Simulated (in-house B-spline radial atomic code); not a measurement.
Configurations of Rn8+, with energies counted from [Xe] 4f14 5d10. Method: Dirac-Hartree-Fock, average of configuration, Fermi nucleus of rms radius 5.6915 fm. Calculated with a radial B-spline atomic code at the basis-set limit. Energies include first-order Breit, QED and recoil terms.

Occupations are held fixed; configurations that lie above the ionisation limit could autoionise.

```csv
configuration,E - E(ref) (eV),highest orbital,its <r> (bohr)
[Xe] 4f14 5d9 9s1,126.57,9s1/2,6.323
[Kr] 4d10 4f14 5s2 5p5 5d10 6s1,132.73,6s1/2,1.615
[Xe] 4f14 5d9 8g1,138.09,8g7/2,9.194
[Kr] 4d10 4f14 5s2 5p5 5d10 7d1,205.95,7d5/2,3.822
[Kr] 4d10 4f14 5s2 5p5 5d10 8s1,209.4,8s1/2,4.428
[Xe] 4f13 5d10 6s1,220.87,6s1/2,1.606
[Xe] 4f13 5d10 8d1,308.88,8d5/2,5.641
[Xe] 4f13 5d10 7g1,316.96,7g7/2,6.737
[Kr] 4d9 4f14 5s2 5p6 5d10 7p1,604.6,7p3/2,3.244
[Kr] 4d9 4f14 5s2 5p6 5d10 6g1,630.08,6g7/2,4.639
[Kr] 4d9 4f14 5s2 5p6 5d10 9f1,643.15,9f7/2,9.361
[Kr] 4d9 4f14 5s2 5p6 5d10 8g1,643.83,8g7/2,9.175
```

Order these further configurations by energy, lowest first.
A. [Kr] 4d9 4f14 5s2 5p6 5d10 7f1
B. [Kr] 4d9 4f14 5s2 5p6 5d10 8f1
C. [Xe] 4f14 5d9 9f1
D. [Xe] 4f13 5d10 6p1
E. [Xe] 4f14 5d9 5g1

E (110.83 eV), C (137.49 eV), D (241.59 eV), A (627.93 eV), B (637.25 eV).

How far above the reference does [Xe] 4f14 5d9 7f1 lie?

122.44 eV; its least bound orbital is 7f7/2 with <r> = 4.884 bohr.

How far above the reference does [Kr] 4d9 4f14 5s2 5p6 5d10 5f1 lie?

578.62 eV; its least bound orbital is 5f7/2 with <r> = 1.504 bohr.

How far above the reference does [Kr] 4d9 4f14 5s2 5p6 5d10 5g1 lie?

616.56 eV; its least bound orbital is 5g7/2 with <r> = 2.9 bohr.

One of these lies 283.2 eV from the reference. Which?
A. [Xe] 4f14 5d9 6g1
B. [Xe] 4f14 5d9 8f1
C. [Xe] 4f13 5d10 9p1
D. [Xe] 4f13 5d10 7p1

D.

Cost: 26 timed runs behind this took 1.1 to 1.5 s of wall time each (median 1.2 s), on one thread (processor not recorded).
